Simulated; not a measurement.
Results of a calculation; reference values are marked as such.
All-electron atom: Cd41+ in 1s1.75 2s2 2p3 3s0.25 (fractional occupations, a model configuration). Level of theory: scalar-relativistic Kohn-Sham, BLYP, spin-polarised, spherical densities, finite nucleus; open shells are filled with parallel spins first (spin-orbit coupling, left out, can overturn this in heavy ions); Fermi nuclear charge, rms radius 4.6087 fm (a radial shooting solver on a logarithmic mesh with Libxc functionals).

Radial electron density D(r) = 4 pi r^2 rho(r):

```
   r/bohr * D(r) (the largest magnitude, 52.2, reaches the edge; | marks zero)
 0.001999 |   *
 0.002481 |     *
 0.003079 |       *
 0.003821 |           *
 0.004743 |               *
 0.005886 |                     *
 0.007306 |                           *
 0.009067 |                                   *
  0.01125 |                                           *
  0.01397 |                                                 *
  0.01733 |                                                     *
  0.02151 |                                                      *
   0.0267 |                                                  *
  0.03314 |                                           *
  0.04113 |                                     *
  0.05104 |                                  *
  0.06335 |                                     *
  0.07862 |                                           *
  0.09758 |                                             *
   0.1211 |                                       *
   0.1503 |                         *
   0.1865 |            *
   0.2315 |    *
   0.2873 | *
   0.3566 |*
   0.4426 *
   0.5493 *
   0.6817 *
   0.8461 *
```

D(r) has 2 maxima, at r = 0.0199, 0.0938 bohr, and minima at 0.0510 bohr, inside which lie 1.93 electrons.

Timing: the run behind this took 0.12 s on one thread of Arm Neoverse N1. The host was shared with other jobs, which can slow a run.
